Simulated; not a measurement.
Q: Isoelectronic series with 48 electrons, each ion in its NIST ground configuration. Calculated with a radial shooting solver on a logarithmic mesh with Libxc functionals: Dirac Kohn-Sham, PBEsol, spin-unpolarised, spherical densities, finite nucleus; open shells fill j = l - 1/2 first; Fermi nuclear charge, rms radius of each element as measured or else 0.836 A^(1/3) + 0.57 fm. Total energies (hartree) and orbital eigenvalues (hartree) (* marks an orbital that is empty in some or all of the ions):

ion    configuration  E (hartree)     5s1/2*     4f7/2*      4f5/2      4d5/2      4d3/2      4p3/2
Hf24+  [Kr] 4d10 4f2  -14846.9888  -22.20753  -25.48044  -25.59916  -32.52501  -33.02478  -38.63701
W26+   [Kr] 4d10 4f2  -15855.7997  -25.29492  -29.46401  -29.60894  -36.93717  -37.52478  -43.45705
Os28+  [Kr] 4d10 4f2  -16904.2793  -28.57906  -33.70314  -33.87803  -41.60583  -42.29211  -48.54623
Pt30+  [Kr] 4d10 4f2  -17993.3774  -32.06275  -38.19641  -38.40535  -46.53044  -47.32710  -53.90496
Hg32+  [Kr] 4d10 4f2  -19124.0065  -35.74901  -42.94267  -43.19007  -51.71065  -52.63029  -59.53387
Pb34+  [Kr] 4d10 4f2  -20297.2401  -39.64132  -47.94094  -48.23157  -57.14622  -58.20239  -65.43376
Po36+  [Kr] 4d10 4f2  -21514.1623  -43.74341  -53.19041  -53.52941  -62.83700  -64.04425  -71.60559
Rn38+  [Kr] 4d10 4f2  -22775.8698  -48.05924  -58.69042  -59.08329  -68.78298  -70.15687  -78.05045
Ra40+  [Kr] 4d10 4f2  -24084.1002  -52.59407  -64.44031  -64.89294  -74.98408  -76.54126  -84.76946
Th42+  [Kr] 4d10 4f2  -25439.9864  -57.35239  -70.43960  -70.95830  -81.44043  -83.19867  -91.76397
U44+   [Kr] 4d10 4f2  -26845.1632  -62.33977  -76.68783  -77.27930  -88.15214  -90.13036  -99.03533
Pu46+  [Kr] 4d10 4f2  -28301.5756  -67.56261  -83.18455  -83.85594  -95.11932  -97.33765  -106.5850
Cm48+  [Kr] 4d10 4f2  -29811.7755  -73.02881  -89.92932  -90.68819  -102.3420  -104.8219  -114.4143
Cf50+  [Kr] 4d10 4f2  -31376.5711  -78.74303  -96.92194  -97.77634  -109.8207  -112.5847  -122.5251
Fm52+  [Kr] 4d10 4f2  -32998.7471  -84.71406  -104.1621  -105.1205  -117.5555  -120.6278  -130.9191

Estimate the row of No54+ ([Kr] 4d10 4f2).

A: E (hartree) -34681.2794; 5s1/2* -90.95145; 4f7/2* -111.6493; 4f5/2 -112.7207; 4d5/2 -125.5465; 4d3/2 -128.9525; 4p3/2 -139.5978.

Timing: 16 timed runs behind this took 0.15 to 0.16 s of wall time each (median 0.15 s), on one thread (processor not recorded).
